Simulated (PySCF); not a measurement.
**Spinor energies of Fm⁷¹⁺ (fermium, charge +71)**

Start: [Ar] 3d10 4s1; 4s1/2 filled at m_j = +1/2. Calculated with PySCF 2.14 in an even-tempered Gaussian basis (15 s from 15 bohr⁻², ratio 2.8; 14 p from 19 bohr⁻², ratio 2.8; 8 d from 34 bohr⁻², ratio 2.8; 4 f from 73 bohr⁻², ratio 3): generalised Hartree-Fock with the X2C-1e Hamiltonian and a Gaussian nucleus; one run each with spin-orbit coupling (SO) switched off, then screened by Boettger's factors.

```json
{"spinor shell": "1s1/2", "electrons": "2", "ε, spin-free (eV)": "-147837.4", "ε, screened SO (eV)": "-147709.2", "weight of nominal j (screened SO)": "1.000", "rms radius, screened SO (bohr)": "0.0134"}
{"spinor shell": "2s1/2", "electrons": "2", "ε, spin-free (eV)": "-32618.2", "ε, screened SO (eV)": "-32579.5", "weight of nominal j (screened SO)": "1.000", "rms radius, screened SO (bohr)": "0.0541"}
{"spinor shell": "2p1/2", "electrons": "2", "ε, spin-free (eV)": "-27257.1", "ε, screened SO (eV)": "-31673.7", "weight of nominal j (screened SO)": "1.000", "rms radius, screened SO (bohr)": "0.0450"}
{"spinor shell": "2p3/2", "electrons": "4", "ε, spin-free (eV)": "-27257.1", "ε, screened SO (eV)": "-25802.1", "weight of nominal j (screened SO)": "1.000", "rms radius, screened SO (bohr)": "0.0555"}
{"spinor shell": "3s1/2", "electrons": "2", "ε, spin-free (eV)": "-11822.5", "ε, screened SO (eV)": "-11811.8", "weight of nominal j (screened SO)": "1.000", "rms radius, screened SO (bohr)": "0.137"}
{"spinor shell": "3p1/2", "electrons": "2", "ε, spin-free (eV)": "-10326.5", "ε, screened SO (eV)": "-11416.6", "weight of nominal j (screened SO)": "1.000", "rms radius, screened SO (bohr)": "0.129"}
{"spinor shell": "3p3/2", "electrons": "4", "ε, spin-free (eV)": "-10326.5", "ε, screened SO (eV)": "-9955.7", "weight of nominal j (screened SO)": "1.000", "rms radius, screened SO (bohr)": "0.148"}
{"spinor shell": "3d3/2", "electrons": "4", "ε, spin-free (eV)": "-9208.9", "ε, screened SO (eV)": "-9379.6", "weight of nominal j (screened SO)": "1.000", "rms radius, screened SO (bohr)": "0.127"}
{"spinor shell": "4s1/2", "electrons": "1", "ε, spin-free (eV)": "-5831.5", "ε, screened SO (eV)": "-5829.1", "weight of nominal j (screened SO)": "1.000", "rms radius, screened SO (bohr)": "0.280"}
```

(1) Where does 3d5/2 lie, and what is the 3d spin-orbit splitting (screened SO)?

```tsv
quantity	spin-free	screened SO
E (hartree)	-29891.55681	-30038.00229
M_J	1/2	1/2
⟨J²⟩	0.750	0.750
⟨L²⟩	0.000	0.257
⟨S²⟩	0.750	1.007
```

Each row is a mean over spinors that exchange with the open shell spreads, by up to 9.835 eV (3s1/2).

Breit and QED terms are absent; they matter most for the inner s and p1/2 levels.

Densities and radii are taken from the X2C orbitals without a picture-change correction, which distorts them close to the nucleus.

Without spin-orbit coupling the j labels of p, d and f shells carry no meaning; the spin-free column gives the mean over the occupied spinors of each nl shell.

## Answers

(1) At -9093.5 eV, 286.14 eV above 3d3/2.
